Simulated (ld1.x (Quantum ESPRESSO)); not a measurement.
# Scattering properties, TM potential for Lr (Z = 103)

lawrencium, norm-conserving Troullier–Martins (Kleinman–Bylander form), made with ld1.x (Quantum ESPRESSO) 7.5 (PBE, scalar-relativistic). Core [Xe] 4f14 5d10, reference 5f14 6s2 6p6 6d0 7s2 7p1. Waves: 6p (bound): rc 2.60 bohr; 6d (bound, empty): rc 0.85 bohr; 5f (bound): rc 0.90 bohr; 6s (bound): rc 1.35 bohr. Local part: the s channel. Core correction: a·sin(br)/r model core, default radius (core density twice the valence density).

Occupied shells without a wave of their own: 7p, 7s. They enter only through the test configuration that unscreens the potential, and ld1.x also counts them in the model core charge.

The phase is arctan(r·u′/u) with u = r·R(r), unwrapped; energies in Ry, scanned from -7 to 5 Ry. A pole is an energy at which the radial function vanishes at the test radius. The pseudo phase is shifted by a multiple of π to meet the all-electron one at the reference energy, and phase errors are pseudo minus all-electron; the curves can meet again beyond the range given. Levels narrower than the energy grid can be missing from the lists of poles.

Problem. For each channel, where are the poles, and over which energies does the pseudopotential scatter like the atom?

Solution.

```
channel  radius (bohr)  reference energy (Ry)  poles, all-electron  poles, pseudo  unbroken range about the reference energy with phases within 0.05 rad  phase error 1 Ry above the reference energy (rad)
      s           2.85                  -5.42          -5.40, 1.78    -5.40, 1.66                                                             below -0.7                                             -0.000
      p           2.85                  -2.38          -2.24, 3.96    -2.24, 3.40                                                              below 0.1                                             -0.003
      d           2.85                  -0.22                 0.69           0.69                                       not even at the reference energy                                             +0.002
      f           2.85                  -1.05          -1.02, 3.92    -1.02, 3.98                                                        the whole range                                             +0.000
```

Note: ghost state, extra bound levels that the all-electron valence spectrum of the same l lacks: d at -1680324.7 eV. A true bound ghost makes a file unfit for plane-wave use. ld1.x takes every shell without a wave as core, so the model core holds the 7p, 7s electrons as well and exchange and correlation see them twice. This cancels in the reference configuration, but the file is broken for other ones, and its errors say nothing about a proper core correction. The 6d radius (0.85 bohr) lies inside the outermost node of the all-electron wave (0.86 bohr), which a nodeless pseudo-wave cannot match soundly.

Phases in the d channel:

| E (Ry) | all-electron | pseudo |
| --- | --- | --- |
| -7.00 | 1.435 | 1.435 |
| -6.48 | 1.429 | 1.429 |
| -5.96 | 1.423 | 1.423 |
| -5.44 | 1.416 | 1.415 |
| -4.92 | 1.407 | 1.407 |
| -4.40 | 1.397 | 1.396 |
| -3.88 | 1.384 | 1.383 |
| -3.36 | 1.368 | 1.367 |
| -2.84 | 1.346 | 1.346 |
| -2.32 | 1.316 | 1.315 |
| -1.80 | 1.268 | 1.265 |
| -1.28 | 1.177 | 1.169 |
| -0.76 | 0.914 | 0.879 |
| -0.24 | -0.542 | -0.666 |
| 0.28 | -1.410 | -1.423 |
| 0.80 | -1.597 | -1.595 |
| 1.32 | -1.697 | -1.687 |
| 1.84 | -1.791 | -1.769 |
| 2.36 | -1.926 | -1.874 |
| 2.88 | -2.233 | -2.066 |
| 3.40 | -3.231 | -2.596 |
| 3.92 | -4.156 | -3.744 |
| 4.44 | -4.432 | -4.277 |
| 4.96 | -4.547 | -4.463 |

Cost: the calculation behind this needed 2.7 s on one thread (processor not recorded).
